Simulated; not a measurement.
Reactions of `COCC=O`.

Calculated with an electronic-structure code (gas phase, PBE0-D4/def2-TZVP geometries, no zero-point term in ΔE). CCSD(T)/CBS is the MP2 limit (def2-TZVPP, def2-QZVPP) plus CCSD(T) − MP2 in def2-TZVPP, frozen cores. This one scheme is used for every species. DFT in def2-TZVPP. For Br outer-core shells are correlated without core-valence functions, which leaves a few kJ/mol of doubt a bond. Scalar relativity is left out up to krypton. One conformer a species, not always the lowest.

```json
{"reaction": "`COCC=O` + `OC(F)[SiH3]` → `O=COC(F)[SiH3]` + `COC`", "PBE0-D4 (eV)": "-0.43", "CCSD(T)/CBS(def2) (eV)": "-0.38"}
{"reaction": "`COCC=O` + `[SiH3]S` → `COCS[SiH3]` + `C=O`", "PBE0-D4 (eV)": "0.28", "CCSD(T)/CBS(def2) (eV)": "0.27"}
{"reaction": "`COCC=O` + `OB[SiH3]` → `COB[SiH3]` + `O=CCO`", "PBE0-D4 (eV)": "-0.13", "CCSD(T)/CBS(def2) (eV)": "-0.10"}
{"reaction": "`COCC=O` + `OCF` → `O=CCOCF` + CH₃OH", "PBE0-D4 (eV)": "0.05", "CCSD(T)/CBS(def2) (eV)": "0.04"}
{"reaction": "`COCC=O` + `BOC` → `CBOC` + `O=CCO`", "PBE0-D4 (eV)": "-1.17", "CCSD(T)/CBS(def2) (eV)": "-1.11"}
{"reaction": "`COCC=O` + `C#CS` → `C#CSC=O` + `COC`", "PBE0-D4 (eV)": "-0.23", "CCSD(T)/CBS(def2) (eV)": "-0.16"}
{"reaction": "`COCC=O` + H–F → `COCF` + `C=O`", "PBE0-D4 (eV)": "0.39", "CCSD(T)/CBS(def2) (eV)": "0.43"}
{"reaction": "`COCC=O` + HBr → `O=CCBr` + CH₃OH", "PBE0-D4 (eV)": "-0.17", "CCSD(T)/CBS(def2) (eV)": "-0.20"}
```

Largest T1 diagnostic: 0.017, for `C#CSC=O`.

Wall-clock times of runs on species here (2 to 13 atoms): PBE0-D4/def2-TZVPP single point (21 runs), 0.15 to 3.6 s each; MP2/def2-QZVPP single point (16 runs), 4.3 to 39 s each; PBE0-D4/def2-TZVP relaxation (21 runs), 0.76 to 60 s each; PBE0-D4/def2-TZVP vibrational analysis (18 runs), 1.2 s to 2.5 min each. They ran on 2 to 4 threads of various AMD EPYC, Arm Neoverse and Intel Xeon processors (where recorded). Some hosts were shared with other jobs. The program was a development build.
